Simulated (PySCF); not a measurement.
Cartesian coordinates in Å; atom numbers follow the order of the lines, from 1:
```xyz
12

C    -2.241    0.312   -0.411
O    -0.856    0.204   -0.712
C    -0.055   -0.026    0.319
O    -0.405   -0.146    1.462
C     1.367   -0.118   -0.127
F     1.605    0.040   -1.437
C     2.396   -0.345    0.695
F     3.655   -0.427    0.314
F     2.291   -0.516    1.990
H    -2.412    1.134    0.287
H    -2.741    0.501   -1.357
H    -2.602   -0.614    0.040
```

- PBE0/pcSseg-1 with gauge-including orbitals
- GFN2-xTB geometry
- code: PySCF 2.14.0 with density-fitted response routines
- one averaged value for each set of equivalent atoms, non-relativistic, a single conformation, no solvent

Scale: ¹³C, ¹H against TMS; ¹⁷O against H2O; ¹⁹F vs CFCl3 (reference shieldings calculated alike).

```json
{"atoms": "C7", "nucleus": "¹³C", "count": "1", "δ (ppm)": "?"}
{"atoms": "O2", "nucleus": "¹⁷O", "count": "1", "δ (ppm)": "187.6"}
{"atoms": "C1", "nucleus": "¹³C", "count": "1", "δ (ppm)": "?"}
{"atoms": "H10/H11/H12", "nucleus": "¹H", "count": "3", "δ (ppm)": "4.10"}
{"atoms": "F9", "nucleus": "¹⁹F", "count": "1", "δ (ppm)": "-94.8"}
{"atoms": "F6", "nucleus": "¹⁹F", "count": "1", "δ (ppm)": "-203.1"}
{"atoms": "F8", "nucleus": "¹⁹F", "count": "1", "δ (ppm)": "?"}
{"atoms": "O4", "nucleus": "¹⁷O", "count": "1", "δ (ppm)": "416.5"}
{"atoms": "C3", "nucleus": "¹³C", "count": "1", "δ (ppm)": "166.3"}
{"atoms": "C5", "nucleus": "¹³C", "count": "1", "δ (ppm)": "131.7"}
```

Problem. Complete the table.

Solution. 
- C7: 172.0 ppm, β carbon of a C=C–C=O unit; conjugation with the carbonyl draws π density from the β position
- C1: 54.5 ppm, methyl carbon bonded to O; pulled downfield by the heteroatom
- F8: -83.1 ppm, vinylic fluorine

Shifts are as computed. Against solution values, carbons near 30 ppm lie about +3 ppm off and those near 130 ppm about +5 ppm. Of 1211 compounds with measured shifts, 218 miss one by over three times the rms of a fit or turn the order of signals round; such compounds aren't used in these exercises. Unscaled 19F shifts against computed CFCl3 carry errors that often reach 10 to 50 ppm. Unscaled 17O shifts of doubly bonded oxygen tend to come out too high, by tens of ppm or more. Experimental scales use liquid or dissolved standards, which lie at an offset from isolated H2O (liquid H2O: subtract about 36 ppm).

Cost: the PBE0/pcSseg-1 NMR shielding run behind this (12 atoms in its input) took 16 s (wall time) on one thread (processor not recorded).
